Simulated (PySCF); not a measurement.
Symmetry of computed structures. Method: CAM-B3LYP/def2-SVPD in PySCF (dipole) on a GFN2-xTB geometry, gas phase. The symmetry is that of the one conformer found, every atom within 0.08 Å of its image; none is proved a minimum here.

(1) Point group, rotor type and polarity of `[O:1]=[CH:2][c:3]1[cH:4][cH:5][cH:6][o:7]1` with O1–C2–C3–C4 0°?

(2) Point group, rotor type and polarity of `[O:1]=[c:2]1[cH:3][cH:4][cH:5][cH:6][o:7]1`?

(3) Point group, rotor type and polarity of `[CH3:1][C:2]1([CH3:3])[CH2:4][CH2:5][C:6]1=[S:7]`?

Answers

(1) Cs; asymmetric top; symmetry number 1; 2 operations, which sort the 11 atoms into 11 sets; dipole 3.78 D, in the ab plane, which is the mirror; A, B, C = 8280, 2063, 1651 MHz; heavy atoms equivalent by symmetry: none.

(2) Cs; asymmetric top; symmetry number 1; 2 operations, which sort the 11 atoms into 11 sets; dipole 4.98 D, in the ab plane, which is the mirror; heavy atoms equivalent by symmetry: none.

(3) Cs; asymmetric top; symmetry number 1; 2 operations, which sort the 17 atoms into 11 sets; dipole 2.93 D, in the ab plane, which is the mirror; heavy atoms equivalent by symmetry: C1/C3.

Timing: 3 timed runs behind this (TDDFT CAM-B3LYP/def2-SVPD; inputs of 11 to 17 atoms) took 24 to 87 s of wall time each, on one thread of Arm Neoverse N1 (where recorded). Some hosts were shared with other jobs.
